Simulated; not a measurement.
Gas-phase electronic energies from the program, PBE0-D4/def2-TZVP geometries. CCSD(T)/CBS is the MP2 limit (def2-TZVPP, def2-QZVPP) plus CCSD(T) − MP2 in def2-TZVPP, frozen cores. This one scheme is used for every species. DFT in def2-TZVPP. Each species was taken in one conformer, which may not be the lowest.

`[SiH3][AlH][CH2]CCl` + CH₄ → `[CH3][AlH][CH2]CCl` + SiH₄  (formal exchange of groups at the Al–Si bond)

`[SiH3][AlH][CH2]CCl`:

```xyz
13

Si   -0.831    2.232   -0.104
Al    0.809    0.712    0.921
C     0.827   -1.189    0.402
C    -0.194   -1.585   -0.627
Cl   -0.121   -3.336   -1.051
H    -0.663    2.254   -1.588
H    -2.220    1.753    0.158
H    -0.740    3.638    0.379
H     1.870    1.196    2.000
H     1.839   -1.425    0.049
H     0.696   -1.781    1.317
H    -0.057   -1.056   -1.571
H    -1.215   -1.415   -0.286
```

CH₄:

```xyz
5

C     0.000    0.000    0.000
H    -0.302    0.194    1.029
H     0.533   -0.949   -0.049
H     0.653    0.802   -0.344
H    -0.884   -0.046   -0.635
```

`[CH3][AlH][CH2]CCl`:

```xyz
13

C     0.799    1.933   -0.531
Al    1.289    0.056   -0.320
C    -0.026   -1.308    0.225
C    -1.408   -0.796    0.516
Cl   -2.562   -2.102    0.992
H     0.596    2.147   -1.587
H    -0.098    2.212    0.028
H     1.611    2.603   -0.233
H     2.771   -0.440   -0.618
H     0.378   -1.833    1.100
H    -0.061   -2.065   -0.569
H    -1.423   -0.089    1.346
H    -1.865   -0.316   -0.349
```

SiH₄:

Cartesian coordinates in Å:
```
Si 0.000 0.000 0.000
H -0.858 0.752 0.950
H 1.174 0.830 -0.370
H -0.780 -0.326 -1.220
H 0.464 -1.256 0.641
```

```csv
level,ΔE (kJ/mol)
ωB97M-V,2.7
HF/CBS(def2),2.6
```

Task: What does CCSD(T)/CBS give? (Best estimate.)

Result: The calculation gave: +9.8 kJ/mol. The listed levels differ from it by -7.1, -7.2 kJ/mol.

Largest T1 diagnostic among the species: 0.011.

CCSD(T)/CBS has its own doubt, a few kJ/mol and more with outer-core shells, so smaller differences from it don't rank the levels.

Wall-clock times of runs on species here (5 to 13 atoms): B97M-V/def2-TZVPP single point (2 runs), 1 to 2 s each on 2 threads; PBE0-D4/def2-TZVPP single point (4 runs), 0.25 to 4.9 s each on 2 to 4 threads; CCSD(T)/def2-QZVPP single point (2 runs), 4.8 to 12 s each on 2 threads; wB97M-V/def2-TZVPP single point (4 runs), 0.9 to 18 s each on 2 to 4 threads; MP2/def2-QZVPP single point (2 runs), 33 to 37 s each on 4 threads; CCSD(T)/def2-TZVPP single point (4 runs), 0.55 s to 4.8 min each on 2 to 4 threads. The processor was Arm Neoverse V1 (where recorded). Some hosts were shared with other jobs. The program was a development build.
